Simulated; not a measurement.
Results at the PBE0-D4/def2-TZVP geometry: size of the dipole moment (ωB97M-V/def2-TZVPP) 0.00 D; HOMO–LUMO gap (PBE/def2-TZVPP) 3.95 eV; HOMO–LUMO gap (B3LYP/def2-TZVPP) 5.34 eV.

**Question.** Which molecule gave them?
A. `[CH3][Al]([OH])[SH]`
B. `[CH3][Al]([NH2])[OH]`
C. `[OH][Al]([F])[O][SiH3]`
D. `[I][Al]([I])[I]`

**Answer.** D. The others give `[CH3][Al]([OH])[SH]`: 0.62, 5.41, 6.88; `[OH][Al]([F])[O][SiH3]`: 2.17, 5.67, 7.49; `[CH3][Al]([NH2])[OH]`: 1.82, 5.18, 6.83.

B3LYP here is the variant with VWN-RPA as its local correlation; programs differ in this.

Wall-clock times of runs on species here: PBE0-D4/def2-TZVP vibrational analysis (4 runs), 28 s to 2.7 min each. They ran on 2 to 4 threads of Arm Neoverse V1 or Arm Neoverse V2 (where recorded). Some shared hosts; development build.
